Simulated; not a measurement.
```yaml
crystal:
  periodic: [false, false, false]
  atoms:
    - {symbol: O, position_ang: [0.368195, 2.396995, 1.260161]}
    - {symbol: C, position_ang: [0.135663, 1.627005, 0.561246]}
    - {symbol: N, position_ang: [-0.130981, 0.884088, -0.220416]}
    - {symbol: Ge, position_ang: [-0.087849, -0.765922, -0.361279]}
    - {symbol: Cl, position_ang: [-1.341572, -1.573297, 0.892878]}
    - {symbol: Cl, position_ang: [1.709600, -1.424556, 0.006092]}
    - {symbol: Cl, position_ang: [-0.596753, -1.206968, -2.180542]}
basis:
  gaussian: {orbitals: ANO-RCC-VTZP, nuclear_model: gaussian}
total_charge: 1
magnetization: {spin_polarized: true, initial_magnetization: 1}
hamiltonian: {xc: {name: PBE0}, dispersion: d4}
```

```sh
$ dft run in.yaml --threads 4 --pin off --events-out ev --progress --plain --max-ram 11315MiB
```

Output, abridged:

```
Functional definition: PBE0
2274 factors; their error is unknown
mean field evaluation 1: about -99331.2053 eV, gradient 5.3e1 eV
mean field evaluation 2: about -99313.7446 eV, gradient 7.9e1 eV
mean field evaluation 4: about -99338.8405 eV, gradient 1.9e1 eV
mean field evaluation 8: about -99341.1033 eV, gradient 1.5e0 eV
mean field evaluation 16: about -99341.1605 eV, gradient 1.7e-1 eV
mean field evaluation 32: about -99341.5104 eV, gradient 3.5e-4 eV
mean field -99341.51043418 eV, -3650.7331723619 hartree, gradient 8.9e-6 eV, S^2 0.756448; 8 other end points of the search recorded, 0 dependent functions left out
reference -99341.51047938 eV, -3650.7331740228 hartree; 52, 51 occupied and 183, 184 virtual orbitals, 2274 factors
Total energy: -99341.78422271 eV, -3650.7432339047 hartree
Relativity: scalar
```

Run time 2.2 min (4 threads of an Arm Neoverse V2 on a shared host); peak host memory 2.5 GiB.
